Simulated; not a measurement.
Cd3+, configuration [Kr] 4d8.75 5d0.25 (fractional occupations, a model configuration).

Method: scalar-relativistic Kohn-Sham, exchange-only LDA, spin-polarised, spherical densities, finite nucleus; open shells are filled with parallel spins first (spin-orbit coupling, left out, can overturn this in heavy ions); Fermi nuclear charge, rms radius 4.6087 fm; computed with a radial shooting solver on a logarithmic mesh with Libxc functionals.

Energy parts (hartree):
| part | energy |
|---|---|
| total | -5582.38519 |
| kinetic | 5810.56870 |
| electron-nucleus | -13447.57879 |
| Hartree | 2198.15138 |
| exchange | -143.52648 |

Orbitals (lengths in bohr, moments of r in powers of bohr; r(max) is where P^2 peaks; r(90%) holds 90 % of the orbital's charge):
orbital  occ.  eigenvalue (hartree)     <r^2>   r(max)      <r^4>  r(90%)
1s up       1             -974.8811  0.001252  0.01970  4.078e-06  0.0546
1s down     1             -974.8809  0.001252  0.01970  4.078e-06  0.0546
2s up       1             -145.9176   0.02047   0.1114  0.0007198   0.204
2s down     1             -145.9071   0.02047   0.1114  0.0007197   0.204
2p up       3             -131.1553   0.01612  0.08900  0.0005157   0.187
2p down     3             -131.1470   0.01612  0.08900  0.0005157   0.187
3s up       1             -28.27621    0.1474   0.3243    0.03326   0.529
3s down     1             -28.26867    0.1474   0.3243    0.03323   0.528
3p up       3             -23.43371    0.1485   0.3174    0.03539   0.538
3p down     3             -23.42555    0.1484   0.3174    0.03535   0.538
3d up       5             -15.83073    0.1336   0.2654    0.03326   0.530
3d down     5             -15.82003    0.1335   0.2655    0.03321   0.529
4s up       1              -5.23811    0.8665   0.7937      1.123    1.27
4s down     1              -5.19672    0.8659   0.7931      1.122    1.27
4p up       3              -3.80118     1.034   0.8424      1.664    1.40
4p down     3              -3.75902     1.034   0.8418      1.665    1.40
4d up       5              -1.72681     1.680   0.9662      5.065    1.85
4d down  3.75              -1.68538     1.687   0.9659      5.105    1.86
5s up       0              -1.21346     5.729    2.021      48.20    3.26
5s down     0              -1.17914     5.668    2.021      46.92    3.23
5p up       0              -0.91337     7.943    2.354      93.64    3.86
5p down     0              -0.87574     7.777    2.342      89.63    3.81
5d up    0.25              -0.54369     16.08    3.410      380.1    5.48
5d down     0              -0.49661     16.15    3.352      393.2    5.53
4f up       0              -0.37414     21.16    3.850      718.8    6.49
4f down     0              -0.32989     22.84    3.796      879.6    6.84
6d up       0              -0.28992     56.85    7.154       4491    10.1
6d down     0              -0.26851     64.18    7.508       5681    10.7

The highest occupied level is 5d up at -14.794 eV. The configuration is held as typed, so some empty levels lie below it. The spin density at the nucleus is -1.2362 e/bohr^3 (1s -0.0681, 2s -0.4941, 3s -0.0691, 4s -0.6050). The electron density at the nucleus is 1.63e+05 e/bohr^3 (large components only). Spin moment in Bohr magnetons: 1.5. Summed over all electrons, <r^2> = 29.34 bohr^2, which gives a Langevin (diamagnetic) susceptibility term of -23.2 x 10^-6 cm^3/mol. The density falls to 0.001 e/bohr^3 at r = 3.29 bohr.

The run behind this took 0.2 s of wall time on one thread (processor not recorded).
